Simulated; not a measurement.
Results at the PBE0-D4/def2-TZVP geometry: size of the dipole moment (PBE/def2-TZVPP) 2.14 D; LUMO energy (PBE0/def2-TZVPP) -0.55 eV; HOMO energy (PBE0/def2-TZVPP) -6.28 eV.

Each molecule was computed in one conformer, which needn't be the lowest.

(1) Which molecule gave them?
A. `O[Si](O)(O)CF`
B. `CCCBO`
C. `N=[CH][GeH2][SH]`
D. `S[CH]1[NH][GeH2]1`

## Answers

(1) D. The others give `CCCBO`: 1.93, 0.28, -8.28; `O[Si](O)(O)CF`: 0.57, 0.60, -8.55; `N=[CH][GeH2][SH]`: 1.56, -1.13, -7.19.

Wall times of runs on species here: PBE0-D4/def2-TZVP relaxation (4 runs), 24 to 55 s each. They ran on 4 threads of Arm Neoverse V1 or Arm Neoverse V2. Shared hosts; development build.
